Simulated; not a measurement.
Molecule: C4H3N2, net charge 0, doublet state. It need not be the lowest isomer of its formula. 
Structure (B3LYP-D3(BJ)/def2-TZVP minimum search):
```
C
N 1 1.3305
N 1 1.3305 2 127.42
C 2 1.3421 1 116.52 3 0.00
C 3 1.3421 1 116.52 2 0.00
C 5 1.3710 3 118.83 1 0.00
H 5 1.0834 3 117.46 1 180.00
H 4 1.0834 2 117.46 1 180.00
H 1 1.0848 2 116.29 4 180.00
```
Charge 0, spin multiplicity 2.

Basis-set convergence of Hartree-Fock and CCSD correlation energies (hartree) with the program. Correlated levels leave the core frozen unless marked. UHF or UKS for open shells. Spin-orbit coupling is left out. No relativistic terms.

The UHF reference is spin-contaminated (<S^2> 0.61 over the pure value in the largest basis). The T1 diagnostic of CCSD in the largest basis is 0.049, which is high, so the coupled-cluster rows are less sure than usual.

```json
[
 {"basis": "cc-pVDZ", "functions": "99", "E(HF)": "-262.06822", "E(corr, CCSD)": "-0.81555"},
 {"basis": "cc-pVTZ", "functions": "222", "E(HF)": "-262.13233", "E(corr, CCSD)": "-0.97950"},
 {"basis": "cc-pVQZ", "functions": "420", "E(HF)": "-262.14942", "E(corr, CCSD)": "-1.03282"}
]
```

Extrapolating the two largest sets (X = 3 and 4) as X^-3: E(corr) = (64·(-1.03282) - 27·(-0.97950))/37 = -1.0717 Eh, an estimate of the basis-set limit. The largest set recovers 96.4 % of it, the smallest 76.1 %.
